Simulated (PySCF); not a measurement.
Working out the ionisation energy of Po

Po [Xe] 4f14 5d10 6s2 6p4 (3P) → Po⁺ [Xe] 4f14 5d10 6s2 6p3 (4S). Calculation: PySCF 2.14, in aug-cc-pwCVTZ-DK3 with one added diffuse shell each of s, d, f type (12s10p9d6f1g, 138 functions); the spin-free X2C one-electron Hamiltonian (Gaussian nucleus). Frozen: [Kr] 4d10 4f14. Energies in hartree (1 hartree = 27.21139 eV):

| part | Po (lower) | Po⁺ (upper) |
| --- | --- | --- |
| UHF | -22189.267778 | -22189.000239 |
| MP2 opposite-spin | -0.471701 | -0.448617 |
| MP2 same-spin | -0.258722 | -0.251731 |

Task: What does Hartree-Fock give?

Result: (-22189.000239) − (-22189.267778) = 0.267539 hartree = 7.280 eV.

Task: What do MP2 and SCS-MP2 (6/5 opposite-spin, 1/3 same-spin) give?

Result: The opposite-spin parts differ by 0.628 eV and the same-spin parts by 0.190 eV. MP2: 7.280 + (0.628) + (0.190) = 8.098 eV. SCS-MP2: 7.280 + 1.2 × (0.628) + (0.190)/3 = 8.097 eV.

Reference: 8.418 eV (measured; NIST Atomic Spectra Database, ionization energies), between the lowest levels; spin-orbit coupling is absent from the calculation.

What remains against the reference includes basis incompleteness, the frozen core and correlation beyond second order.
